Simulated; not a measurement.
A set of 12 reactions (redistribution), with CCSD(T)/CBS values in kJ/mol:

```
                                                                                                                                   reaction      ΔE
                                               `N[Si](O)(Cl)[SbH2]` + `[OH][GeH]([F])[SiH3]` → `N[SiH](O)[SbH2]` + `[OH][GeH]([F])[SiH2]Cl`    30.7
                                        `[CH3][W](=[O])(=[O])[F]` + `C[SiH2][SnH2][CH3]` → `[CH3][W]([CH3])(=[O])=[O]` + `C[SiH2][SnH2][F]`    69.1
                                                                                   `CC(C)[O][MgH]` + `BC(C)C` → `C[CH](C)[MgH]` + `BOC(C)C`    16.4
`[OH][Sn][Cl]` + `[OH][Al-]1([OH])[O]C(C(F)(F)F)=CC(C(F)(F)F)=[O+]1` → `[OH][Sn-]1[O]C(C(F)(F)F)=CC(C(F)(F)F)=[O+]1` + `[OH][Al]([OH])[Cl]`    65.1
                                                                                    `NB[SiH2]O` + `N[SiH]1NP1` → `NB[SiH2]N` + `O[SiH]1NP1`     2.4
                                                                                 `S[SiH2][GaH2]` + `SCOBCl` → `SCO[SiH2]S` + `Cl[BH][GaH2]`    68.9
                                                   `N[CH2][SnH2][NH2]` + `O[SiH2][AlH][SiH3]` → `N[CH2][SnH3]` + `[NH2][Al]([SiH3])[SiH2]O`  -105.6
                                        `C[O][AlH][S][SiH3]` + `[F][Ge]([F])([F])[SiH3]` → `[SiH3][AlH][S][SiH3]` + `C[O][Ge]([F])([F])[F]`   116.9
                                  `[OH][GaH][CH2][SiH3]` + `[NH2][V](=[O])([Cl])[Cl]` → `[SiH3][CH2][GaH][Cl]` + `[NH2][V](=[O])([OH])[Cl]`   -24.6
                                                                          `C[SiH](S)CCl` + `C=C(O)[SiH3]` → `C[SiH](O)S` + `C=C([SiH3])CCl`  -151.1
                    `[SiH3][SiH2][SiH2][GeH2][SiH2][GeH3]` + `O[SiH2][S][GeH3]` → `O[SiH2]S[SiH2][SiH3]` + `[GeH3][SiH2][GeH2][SiH2][GeH3]`   -21.0
                                                     `C[BH][Ga]([NH2])[OH]` + `CO[SiH2][SiH3]` → `CBO[SiH2][SiH3]` + `[CH3][Ga]([NH2])[OH]`  -246.5
```

Calculated with an electronic-structure code (gas phase, PBE0-D4/def2-TZVP geometries, no zero-point term in ΔE). CCSD(T)/CBS is the MP2 limit (def2-TZVPP, def2-QZVPP) plus CCSD(T) − MP2 in def2-TZVPP, frozen cores. This one scheme is used for every species. DFT in def2-TZVPP. B3LYP here is the variant with VWN-RPA as its local correlation; programs differ in this. Elements past krypton have def2 core potentials. For Ga, Ge, Mg, Sb, Sn, V, W outer-core shells are correlated without core-valence functions, which leaves a few kJ/mol of doubt a bond. Scalar relativity is left out up to krypton. One conformer a species, not always the lowest.

Q: Give the mean, mean absolute and largest difference (level minus CCSD(T)/CBS, kJ/mol) for: PBE-D4, PBE0-D4, B3LYP-D4, ωB97X-V, ωB97M-V, B2PLYP, PBE0, B3LYP, HF/def2-TZVPP, CCSD/def2-TZVPP, HF/def2-QZVPP, MP2/def2-QZVPP, MP2/CBS(def2), CCSD/CBS(def2). (An estimate is asked.)

A: the program gave:
```
          level  mean  mean absolute  largest
         PBE-D4   2.9            6.8     21.6
        PBE0-D4   2.1            5.9     13.9
       B3LYP-D4   1.9            5.2     11.9
        ωB97X-V   1.3            3.5     -9.1
        ωB97M-V   0.6            3.8     -7.7
         B2PLYP   1.6            3.9      7.2
           PBE0   2.3            6.5     14.7
          B3LYP   2.4            6.8     13.6
  HF/def2-TZVPP  -0.3            6.8    -21.8
CCSD/def2-TZVPP  -0.5            3.5     -7.8
  HF/def2-QZVPP  -0.2            7.1     21.4
 MP2/def2-QZVPP   0.9            5.1     27.2
  MP2/CBS(def2)   1.0            5.7     26.2
 CCSD/CBS(def2)  -0.1            2.0     -5.9
```

The largest T1 diagnostic in the set is 0.033, for `[NH2][V](=[O])([OH])[Cl]` (customary mark 0.02).

CCSD(T)/CBS is a level of theory with its own doubt, and the functionals carry their triple-zeta basis error, so these figures describe this set and don't rank the functionals.

Wall times of runs on species here (4 to 20 atoms): PBE-D4/def2-TZVPP single point (48 runs), 0.7 to 17 s each on 2 to 11 threads, plus one NVIDIA H100 GPU for 5 of the runs; B3LYP-D4/def2-TZVPP single point (48 runs), 1 to 26 s each on 2 to 11 threads, plus one NVIDIA H100 GPU for 5 of the runs; B97M-V/def2-TZVPP single point (36 runs), 2 to 41 s each on 2 to 11 threads, plus one NVIDIA H100 GPU for 4 of the runs; MP2/def2-QZVPP single point (46 runs), 3.7 s to 1.8 min each on 2 to 11 threads, plus one NVIDIA H100 GPU for 7 of the runs; CCSD(T)/def2-QZVPP single point (2 runs), 8.5 to 78 s each on 2 to 4 threads, plus one NVIDIA H100 GPU for one of the runs; PBE0-D4/def2-TZVP vibrational analysis (31 runs), 16 s to 5.3 min each on 2 to 4 threads, plus one NVIDIA H100 GPU for one of the runs. They ran on various AMD EPYC, Arm Neoverse and Intel Xeon processors (where recorded). Some hosts and some GPUs were shared with other jobs. The program was a development build.
